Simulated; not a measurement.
The numbers below are computed, except where a source is named.
All-electron atom: Ac88+ in 1s1. Level of theory: scalar-relativistic Kohn-Sham, PBE, spin-unpolarised, spherical densities, point nucleus; without spin polarisation the odd electron is poorly described (a radial shooting solver on a logarithmic mesh with Libxc functionals).

Normalised radial functions P(r) = r R(r), r in bohr:

```
   r/bohr * 2s, o 2p (the largest magnitude, 4.36, reaches the edge; | marks zero, & curves that meet)
 0.001188                             o       *
 0.001429                             o        *
 0.001717                             |o        *
 0.002064                             |o         *
 0.002501                             |o          *
 0.003006                             |o           *
 0.003613                             | o           *
 0.004343                             | o            *
 0.005221                             |  o           *
 0.006326                             |   o          *
 0.007604                             |     o       *
  0.00914                             |      o     *
  0.01099                             |        o *
  0.01331                             |      *    o
    0.016                             | *            o
  0.01923                          *  |                 o
  0.02312                    *        |                    o
  0.02779             *               |                       o
  0.03367       *                     |                         o
  0.04047   *                         |                         o
  0.04865  *                          |                         o
  0.05848   *                         |                      o
  0.07029       *                     |                  o
  0.08517             *               |             o
   0.1024                   *         |        o
   0.1231                       *     |    o
   0.1479                           * | o
   0.1778                            *|o
```

2s (empty): eigenvalue -31141 eV, 1 radial node at r = 0.0174 bohr, <r> = 0.0571 bohr, 90 % of the charge inside 0.0887 bohr. 2p (empty): eigenvalue -28185 eV, 0 radial nodes, <r> = 0.0519 bohr, 90 % of the charge inside 0.0842 bohr.

Run time: the calculation behind this took 0.03 s of wall time on one thread (processor not recorded).
